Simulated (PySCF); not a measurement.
## Computed data sheet: [Cd(tn)2]2+, `C1C[NH2]->[Cd+2]2(<-[NH2]C1)<-[NH2]CCC[NH2]->2`

[Cd(tn)2]2+, C6H20CdN4 (charge +2 and singlet state).
Structure used (PBE0-D3(BJ)/def2-SVP), in Å, numbered top down from 1:
```
atom  x, y, z in Å
Cd1    0.1283   -0.2204   -0.1925
N2     0.5126   -0.1736    2.0468
C3     1.6567    0.6957    2.4391
C4     2.9678    0.3230    1.7638
C5     3.1299    0.6982    0.2989
N6     2.3559   -0.1692   -0.6322
H7    -0.3144    0.1165    2.5761
H8     0.6991   -1.1243    2.3807
H9     1.3862    1.7364    2.1995
H10    1.7850    0.6466    3.5316
H11    3.7648    0.8477    2.3134
H12    3.1903   -0.7494    1.9163
H13    4.1961    0.6501    0.0287
H14    2.8092    1.7391    0.1336
H15    2.7363   -1.1194   -0.5825
H16    2.5531    0.1260   -1.5926
N17   -1.2217    1.3753   -1.0822
C18   -2.6688    1.0271   -1.0310
C19   -3.0074   -0.2857   -1.7207
C20   -2.6289   -1.5718   -1.0024
N21   -1.1718   -1.8771   -1.0460
H22   -1.0889    2.2878   -0.6377
H23   -0.9617    1.5364   -2.0602
H24   -2.9691    0.9912    0.0284
H25   -3.2490    1.8397   -1.4948
H26   -4.1020   -0.3037   -1.8413
H27   -2.6165   -0.2910   -2.7549
H28   -3.1839   -2.4117   -1.4483
H29   -2.9304   -1.5222    0.0560
H30   -0.9058   -2.0532   -2.0199
H31   -1.0123   -2.7748   -0.5801
```

From PBE0-D3(BJ)/def2-SVP geometry optimisation, gas phase, def2 core potentials past Kr (PySCF):

```yaml
Point_group: C2
Rotational_constants_A_B_C: 1.534, 0.446, 0.440 GHz
```

**B3LYP/pcSseg-1 (def2-TZVP on Cd) ground state and GIAO shieldings (PySCF)**

```yaml
HOMO_energy: -15.42 eV
LUMO_energy: -8.62 eV
HOMO–LUMO_gap: 6.80 eV
13C_chemical_shifts_computed_TMS_as_zero_by_class: 52.1 (C3/C5/C18/C20), 32.0 (C4/C19) ppm
1H_chemical_shifts_computed_TMS_as_zero_by_class: 3.47 (H9/H10/H13/H14/H24/H25/H28/H29), 2.34 (H7/H8/H15/H16/H22/H23/H30/H31), 2.22 (H11/H12/H26/H27) ppm
```

Monoisotopic mass to charge of the ion (most abundant isotopes, electron mass counted): 131.0355.

With B = h/(8π²I), that is 505.379 GHz u Å² over I, the principal moments of inertia are 329.4, 1134.1 and 1148.2 u Å² (most abundant isotopes); the inertial defect Ic − Ia − Ib is -315.3 u Å² (zero for a rigid planar frame, negative otherwise). The rotational constants make it an asymmetric top with κ = (2B − A − C)/(A − C) = -0.99, nearer the prolate limit (−1).

Geometry: PBE0-D3(BJ)/def2-SVP; no solvent or vibrations. The ion is multiply charged and computed without counter-ions or solvent. Atoms past krypton carry effective core potentials; spin–orbit coupling is left out. Atoms bound to Cd lack the heavy atom's spin–orbit term in their shielding, so their NMR values are less reliable. NMR classes are plain means over equivalent atoms (diastereotopic ones count apart unless rotation or inversion swaps them), as if these changed places fast; in this geometry the members of some classes differ.

For the geometry optimisation (PBE0-D3(BJ)/def2-SVP), the run took 14 min wall on one thread, Arm Neoverse V2 (aarch64), shared host, and the process peaked at 1.8 GiB of memory.
